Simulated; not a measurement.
Species: Fm3+. Configuration: [Rn] 5f11.

Calculated with a radial shooting solver on a logarithmic mesh with Libxc functionals: Dirac Kohn-Sham, PBE, spin-unpolarised, spherical densities, point nucleus; open shells are shared between the two j in proportion to 2j + 1.

Energy parts (hartree):
| part | energy |
|---|---|
| total | -34921.4920 |
| kinetic | 45297.0255 |
| electron-nucleus | -92411.0474 |
| Hartree | 12753.1883 |
| exchange-correlation | -560.6583 |

Orbitals (lengths in bohr, moments of r in powers of bohr):
orbital     occ.  eigenvalue (hartree)   <1/r>  small-component weight
1s1/2          2             -5240.374   145.0                1.56e-01
2s1/2          2             -1011.931   37.36                3.74e-02
2p1/2          2             -977.6814   37.16                3.75e-02
2p3/2          4             -762.4644   25.12                3.05e-02
3s1/2          2             -262.7890   13.41                1.30e-02
3p1/2          2             -247.3503   13.27                1.29e-02
3p3/2          4             -196.6730   10.07                1.08e-02
3d3/2          4             -173.3211   9.976                1.07e-02
3d5/2          6             -163.6056   9.396                1.03e-02
4s1/2          2             -70.86261   5.744                4.86e-03
4p1/2          2             -63.76464   5.618                4.75e-03
4p3/2          4             -50.00684   4.524                3.95e-03
4d3/2          4             -39.06701   4.351                3.74e-03
4d5/2          6             -36.63003   4.147                3.55e-03
4f5/2          6             -22.21502   3.908                3.21e-03
4f7/2          8             -21.53816   3.831                3.13e-03
5s1/2          2             -17.11555   2.605                1.69e-03
5p1/2          2             -14.20014   2.487                1.58e-03
5p3/2          4             -10.63622   2.068                1.28e-03
5d3/2          4              -6.43380   1.850                1.06e-03
5d5/2          6              -5.90676   1.767                9.95e-04
6s1/2          2              -3.27136   1.090                4.16e-04
6p1/2          2              -2.39317  0.9716                3.36e-04
6p3/2          4              -1.81578  0.7955                2.39e-04
5f5/2    4.71429              -1.31112   1.267                5.48e-04
5f7/2    6.28571              -1.23451   1.230                5.21e-04

The highest occupied level is 5f7/2 at -33.593 eV. The density falls to 0.001 e/bohr^3 at r = 3.33 bohr. For comparison, the ionisation energy in NIST's Atomic Spectra Database is 39.3 eV (semi-empirical). In exact Kohn-Sham theory the highest level is minus the ionisation energy, but local and semilocal functionals leave it too shallow, through self-interaction and a potential that decays too fast; potentials with the right tail come closer.

Beside tabulated values, note that spin-unpolarised runs miss the spin-polarisation part of the exchange energy of open shells.

Time and hardware: the run behind this took 0.29 s on one thread (processor not recorded).
